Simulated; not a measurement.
`CCB(O)CC` + `CO[Si](F)(F)S` → `CO[Si](F)(F)SC` + `CCB(C)O`  (substitution at a C–C bond)

Calculated with an electronic-structure code (gas phase, PBE0-D4/def2-TZVP geometries, no zero-point term in ΔE). CCSD(T)/CBS adds triple-zeta CCSD(T) − MP2 to the extrapolated MP2 energy (def2 sets, frozen cores). DFT in def2-TZVPP. B3LYP here is the variant with VWN-RPA as its local correlation; programs differ in this. One conformer a species, not always the lowest.

| level | ΔE (kcal/mol) | difference from CCSD(T)/CBS |
| --- | --- | --- |
| PBE-D4 | -2.6 | -1.3 |
| r2SCAN-D4 | -2.6 | -1.3 |
| PBE0-D4 | -2.1 | -0.8 |
| ωB97X-V | -1.4 | -0.1 |
| ωB97M-V | -1.5 | -0.2 |
| B2PLYP | -1.7 | -0.4 |
| PBE | -2.6 | -1.3 |
| r2SCAN | -2.6 | -1.3 |
| PBE0 | -2.1 | -0.8 |
| B3LYP | -2.0 | -0.7 |
| HF/def2-TZVPP | -0.9 | 0.4 |
| MP2/def2-TZVPP | -0.9 | 0.4 |
| SCS-MP2/def2-TZVPP | -0.8 | 0.5 |
| CCSD/def2-TZVPP | -0.2 | 1.1 |
| SCS-MP2/def2-QZVPP | -1.2 | 0.1 |
| HF/CBS(def2) | -1.0 | 0.3 |
| CCSD(T)/CBS | -1.3 | 0 |

Largest T1 diagnostic among the species: 0.012.

CCSD(T)/CBS has its own doubt, a few kJ/mol and more with outer-core shells, so smaller differences from it don't rank the levels.

Wall times of runs on species here: CCSD(T)/def2-TZVPP single point (4 runs), 14 s to 7.6 min each. They ran on 2 to 8 threads of various AMD EPYC, Arm Neoverse and Intel Xeon processors, plus one NVIDIA H100 GPU for one of the runs. Shared hosts and GPUs; development build.
